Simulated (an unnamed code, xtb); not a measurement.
One start relaxed at several levels (xtb for GFN2-xTB, else the unnamed code in def2-TZVP; the unnamed code runs unrestricted): C4H11Ge (intended: SMILES [CH2]C(C)[CH2][GeH3]), every atom displaced at random, sigma 0.10 A.

```xyz
16

C      0.8333    -1.8682     0.7020
C     -0.0690    -0.8555    -0.0383
C     -1.1047    -0.4225     1.0345
C      0.9113     0.3382    -0.3397
Ge    -0.0873     1.9636    -1.4078
H      0.8472    -2.1606     1.7005
H      1.3318    -2.4968    -0.0379
H     -0.6692    -1.1485    -0.8297
H     -1.7726    -1.2801     1.2355
H     -0.6735     0.0876     1.8806
H     -1.7208     0.5325     0.7289
H      1.4001     0.5282     0.7310
H      1.7705    -0.0287    -1.1282
H     -0.5735     2.7337    -0.1958
H      0.7680     2.6851    -2.1072
H     -1.1916     1.3921    -1.9281
```
Charge 0, spin multiplicity 2.

Bonds are judged by distance (1.2 times the sum of covalent radii, 1.32 for bridging hydrogen, 1.5 where pieces are held stiffly; atoms across a flat four-ring of two O, N, S or halogen bridges, and doubly bridged s-block atoms, are not joined).

The multiplicity alone is fixed; the levels may sit in different spatial states.

```csv
level,first stationary point,lowering from it (kcal/mol),final structure,point group,C–C bonds (Å),C–Ge bonds (Å),C–H bonds (Å),lowest mode (cm⁻¹),"rough cost (core-s, shared machine)"
GFN2-xTB,minimum,0.0,same bonds,C1,1.472 to 1.549,1.976,1.073 to 1.099,80,-
PBE,minimum,0.0,same bonds,C1,1.490 to 1.555,1.985,1.091 to 1.107,65,600
B3LYP (VWN5),minimum,0.0,same bonds,C1,1.492 to 1.554,1.984,1.083 to 1.098,65,1000
```

GFN2-xTB: Another start of this set ends 1.91 kcal/mol lower at this level ([CH2][C@@H]([GeH3])CC; C1).
GFN2-xTB: This xTB method has no spin polarisation; the multiplicity only sets the occupations.
PBE: Another start of this set ends 12.7 kcal/mol lower at this level ([CH2][Ge@@H]([CH3])[CH2]C; C1).
PBE, B3LYP (VWN5): At the end point <S²> = 0.75.
B3LYP (VWN5): Another start of this set ends 13.6 kcal/mol lower at this level ([CH2][Ge@@H]([CH3])[CH2]C; C1).
